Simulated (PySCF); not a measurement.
Isomers of C5H16N2Si2, mass 160.085 u with the commonest isotopes. Level of theory: PBE0/pcSseg-1 in PySCF (dipole) on a GFN2-xTB geometry, gas phase. One conformer each, none proved a minimum here; rigid rotors.

Problem. Order these by radius of gyration √(Σ m r²/M), smallest first.
A. `[NH2:1][Si@@H:2]([CH2:3][SiH3:4])[N:5]1[CH2:6][CH2:7][CH2:8][CH2:9]1` with H–N1–Si2–C3 -75° and 58°, N1–Si2–C3–Si4 -50°, N1–Si2–N5–C6 51°, Si2–N5–C6–C7 99°, N5–C6–C7–C8 26°, C6–C7–C8–C9 -2°, C7–C8–C9–N5 -23°
B. `[SiH3:1][N:2]([SiH3:3])[N:4]1[CH2:5][CH2:6][CH2:7][CH2:8][CH2:9]1` with Si1–N2–N4–C5 -116°, N2–N4–C5–C6 168°, N4–C5–C6–C7 59°, C5–C6–C7–C8 -56°, C6–C7–C8–C9 55°
C. `[CH3:1][CH2:2][C:3]([CH3:4])([CH3:5])[SiH:6]1[NH:7][SiH2:8][NH:9]1` with C1–C2–C3–C4 67°, C2–C3–Si6–N7 86°
D. `[CH3:1][CH2:2][C:3]([CH3:4])([CH3:5])[N:6]1[SiH2:7][NH:8][SiH2:9]1` with C1–C2–C3–C4 -178°, C2–C3–N6–Si7 49°

Solution. D (2.135 Å), C (2.242 Å), B (2.296 Å), A (2.516 Å).

Problem. Order these by rotational constant C, smallest first.
A. `[NH2:1][Si@@H:2]([CH2:3][SiH3:4])[N:5]1[CH2:6][CH2:7][CH2:8][CH2:9]1` with H–N1–Si2–C3 -75° and 58°, N1–Si2–C3–Si4 -50°, N1–Si2–N5–C6 51°, Si2–N5–C6–C7 99°, N5–C6–C7–C8 26°, C6–C7–C8–C9 -2°, C7–C8–C9–N5 -23°
B. `[CH3:1][CH2:2][C:3]([CH3:4])([CH3:5])[SiH:6]1[NH:7][SiH2:8][NH:9]1` with C1–C2–C3–C4 67°, C2–C3–Si6–N7 86°
C. `[CH3:1][CH2:2][C:3]([CH3:4])([CH3:5])[N:6]1[SiH2:7][NH:8][SiH2:9]1` with C1–C2–C3–C4 -178°, C2–C3–N6–Si7 49°
D. `[SiH3:1][N:2]([SiH3:3])[N:4]1[CH2:5][CH2:6][CH2:7][CH2:8][CH2:9]1` with Si1–N2–N4–C5 -116°, N2–N4–C5–C6 168°, N4–C5–C6–C7 59°, C5–C6–C7–C8 -56°, C6–C7–C8–C9 55°

Solution. A (519.3 MHz), D (680.2 MHz), B (697.1 MHz), C (830.8 MHz).

Problem. Order these by out-of-plane moment Σ m c² = (Ia + Ib − Ic)/2, smallest first.
A. `[CH3:1][CH2:2][C:3]([CH3:4])([CH3:5])[N:6]1[SiH2:7][NH:8][SiH2:9]1` with C1–C2–C3–C4 -178°, C2–C3–N6–Si7 49°
B. `[SiH3:1][N:2]([SiH3:3])[N:4]1[CH2:5][CH2:6][CH2:7][CH2:8][CH2:9]1` with Si1–N2–N4–C5 -116°, N2–N4–C5–C6 168°, N4–C5–C6–C7 59°, C5–C6–C7–C8 -56°, C6–C7–C8–C9 55°
C. `[NH2:1][Si@@H:2]([CH2:3][SiH3:4])[N:5]1[CH2:6][CH2:7][CH2:8][CH2:9]1` with H–N1–Si2–C3 -75° and 58°, N1–Si2–C3–Si4 -50°, N1–Si2–N5–C6 51°, Si2–N5–C6–C7 99°, N5–C6–C7–C8 26°, C6–C7–C8–C9 -2°, C7–C8–C9–N5 -23°
D. `[CH3:1][CH2:2][C:3]([CH3:4])([CH3:5])[SiH:6]1[NH:7][SiH2:8][NH:9]1` with C1–C2–C3–C4 67°, C2–C3–Si6–N7 86°

Solution. C (40.50 u·Å²), D (79.69 u·Å²), B (100.87 u·Å²), A (121.48 u·Å²).

| SMILES | point group | Ia (u·Å²) | Ib (u·Å²) | Ic (u·Å²) | κ | μa (D) | μb (D) | μc (D) |
| --- | --- | --- | --- | --- | --- | --- | --- | --- |
| CCC(C)(C)N1[SiH2]N[SiH2]1 | C1 | 308.18 | 543.12 | 608.33 | -0.75 | 0.01 | 0.12 | 0.08 |
| [SiH3]N([SiH3])N1CCCCC1 | C1 | 281.50 | 663.22 | 742.98 | -0.85 | 1.15 | 0.53 | 0.02 |
| CCC(C)(C)[SiH]1N[SiH2]N1 | C1 | 256.32 | 627.99 | 724.93 | -0.83 | 0.27 | 0.03 | 0.15 |
| N[Si@@H](C[SiH3])N1CCCC1 | C1 | 203.39 | 850.74 | 973.12 | -0.92 | 0.46 | 0.31 | 0.71 |

Time and hardware: 4 timed runs behind this (PBE0/pcSseg-1 NMR shielding; inputs of 25 atoms) needed 50 s to 3 min of wall time each, on one thread of Arm Neoverse V1 or Arm Neoverse V2 (where recorded). Some hosts were shared with other jobs, which can slow a run.
